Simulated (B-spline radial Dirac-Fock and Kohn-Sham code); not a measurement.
# Electron momentum distribution of Fm⁴⁹⁺: Compton profiles

System: the Fm⁴⁹⁺ ion, [Kr] 4d10 4f5.

Calculated with a radial finite-basis atomic code, using the impulse approximation on relativistic Hartree-Fock (Dirac-Fock) wave functions, averaged over the configuration. pz is in atomic units of momentum; subshell profiles are per electron, for a selection of subshells; open shells are spread over both j values by their weights.

| pz | J total | J 2p3/2 | J 3p1/2 | J 4d5/2 | J 4f7/2 |
| --- | --- | --- | --- | --- | --- |
| 0 | 1.871 | 0.0138 | 0.0296 | 0.0481 | 0.0360 |
| 0.68 | 1.866 | 0.0138 | 0.0296 | 0.0481 | 0.0360 |
| 0.99 | 1.860 | 0.0138 | 0.0296 | 0.0481 | 0.0360 |
| 1.5 | 1.847 | 0.0138 | 0.0296 | 0.0481 | 0.0360 |
| 2.1 | 1.823 | 0.0138 | 0.0296 | 0.0481 | 0.0360 |
| 3.1 | 1.764 | 0.0138 | 0.0295 | 0.0479 | 0.0360 |
| 4.6 | 1.627 | 0.0138 | 0.0292 | 0.0462 | 0.0358 |
| 6.7 | 1.359 | 0.0138 | 0.0279 | 0.0387 | 0.0346 |
| 9.8 | 0.9429 | 0.0136 | 0.0240 | 0.0199 | 0.0282 |
| 14 | 0.5765 | 0.0131 | 0.0160 | 0.00488 | 0.0151 |
| 21 | 0.2988 | 0.0112 | 0.00521 | 0.00258 | 0.00336 |
| 31 | 0.1329 | 0.00754 | 0.00120 | 0.00134 | 0.000341 |
| 45 | 0.05219 | 0.00341 | 0.00102 | 0.000249 | 1.94e-05 |
| 66 | 0.01837 | 0.000894 | 0.000512 | 2.14e-05 | < 1e-6 |
| 97 | 0.006459 | 0.000142 | 0.000135 | 1.14e-06 | < 1e-6 |
| 140 | 0.002281 | 1.82e-05 | 2.90e-05 | < 1e-6 | < 1e-6 |

J(0) = 1.871. The 4d5/2 subshell gives the largest part, 15 %.

Mean momentum ⟨p⟩ by subshell (a.u.): 1s1/2 132, 2s1/2 46.8, 2p1/2 60.3, 2p3/2 45.6, 3s1/2 23.0, 3p1/2 27.2, 3p3/2 22.9, 3d3/2 27.5, 3d5/2 26.3, 4s1/2 13.1, 4p1/2 14.7, 4p3/2 13.1, 4d3/2 14.9, 4d5/2 14.4, 4f5/2 16.1, 4f7/2 15.9.
